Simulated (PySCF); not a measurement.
**A series of derivatives of [SiH3]N[SiH]1C=CC=C1**

Parent skeleton `[SiH3:1][NH:2][SiH:3]1[CH:4]=[CH:5][CH:6]=[CH:7]1`; one hydrogen on atom 5 is replaced by X. Hydrogens on one atom are averaged.

Calculated, not measured (PySCF): NMR shieldings at PBE0/pcSseg-1/GIAO, GFN2-xTB geometry. No solvent model, fast rotation and ring inversion assumed for equivalent nuclei, non-relativistic, single conformer.

References, each an isolated molecule treated in the same way: TMS for $^{29}$Si (349.16 ppm), $^{13}$C (186.93 ppm), $^{1}$H (31.72 ppm); $^{15}$N (267.73 ppm) vs NH3.

Parent (X = H): Si1 -53.9, N2 -0.1, Si3 -18.2, C4 136.3, C5 155.2, C6 155.2, C7 136.3, H(Si1) 4.86, H(Si3) 5.12 ppm. Effects are Δδ = δ(X) − δ(H), positive for deshielding.

Q: Order these by the shift of C6, most shielded first.
A. X = OSiH3
B. X = CONH2
C. X = CHO
D. X = vinyl

A: D (-5.3 ppm), C (-3.4 ppm), A (-1.1 ppm), B (+2.3 ppm).

Q: Order these by the shift of N2, most shielded first.
A. X = CHF2
B. X = OC2H5
C. X = CH2F

A: A (-1.5 ppm), C (+1.9 ppm), B (+4.7 ppm).

Experimental scales use liquid or dissolved standards, which lie at an offset from isolated NH3 (liquid NH3: subtract about 20 ppm).

Cost: 10 timed runs behind this (PBE0/pcSseg-1 NMR shielding; inputs of 16 to 23 atoms) took 49 s to 2.4 min of wall time each (median 1.7 min), on one thread of Arm Neoverse N1. The hosts were shared with other jobs, which can slow a run.
